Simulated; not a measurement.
The bohrium ion Bh33+, 74 electrons, occupied as [Xe] 4f14 5d6.

All-electron calculation, Dirac Kohn-Sham, LDA (Slater exchange, Perdew-Wang correlation), spin-unpolarised, spherical densities, point nucleus; open shells are shared between the two j in proportion to 2j + 1. Program: a radial shooting solver on a logarithmic mesh with Libxc functionals.

Energy parts (hartree):
total: -41383.8280
kinetic: 57339.0806
electron-nucleus: -110220.4680
Hartree: 12075.7983
exchange-correlation: -578.2389

Orbitals (lengths in bohr, moments of r in powers of bohr; r(90%) holds 90 % of the orbital's charge):
orbital,occ.,eigenvalue (hartree),<r>,r(90%),<r^2>
1s1/2,2,-6286.298,0.01063,0.0201,0.0001636
2s1/2,2,-1279.313,0.04376,0.0704,0.002348
2p1/2,2,-1239.228,0.03452,0.0600,0.001553
2p3/2,4,-930.1098,0.04706,0.0767,0.002706
3s1/2,2,-365.0931,0.1153,0.171,0.01540
3p1/2,2,-347.2211,0.1073,0.164,0.01361
3p3/2,4,-273.0910,0.1296,0.195,0.01958
3d3/2,4,-247.1981,0.1107,0.172,0.01440
3d5/2,6,-233.8581,0.1169,0.180,0.01592
4s1/2,2,-126.9619,0.2469,0.354,0.06904
4p1/2,2,-118.6482,0.2431,0.353,0.06755
4p3/2,4,-97.61807,0.2838,0.409,0.09153
4d3/2,4,-85.22425,0.2752,0.406,0.08715
4d5/2,6,-81.65036,0.2861,0.421,0.09397
4f5/2,6,-65.43184,0.2646,0.402,0.08066
4f7/2,8,-64.38340,0.2696,0.409,0.08361
5s1/2,2,-56.16629,0.4764,0.667,0.2535
5p1/2,2,-52.48248,0.4835,0.681,0.2621
5p3/2,4,-45.84317,0.5482,0.768,0.3361
5d3/2,2.4,-40.42420,0.5648,0.800,0.3591
5d5/2,3.6,-39.31699,0.5812,0.822,0.3800

The highest occupied level is 5d5/2 at -1069.9 eV. For comparison, the ionisation energy in NIST's Atomic Spectra Database is 1088 eV (theoretical). In exact Kohn-Sham theory the highest level is minus the ionisation energy, but local and semilocal functionals leave it too shallow, through self-interaction and a potential that decays too fast; potentials with the right tail come closer.

Beside tabulated values, note that spin-unpolarised runs miss the spin-polarisation part of the exchange energy of open shells.

Cost: the calculation behind this took 0.19 s of wall time on one thread (processor not recorded).
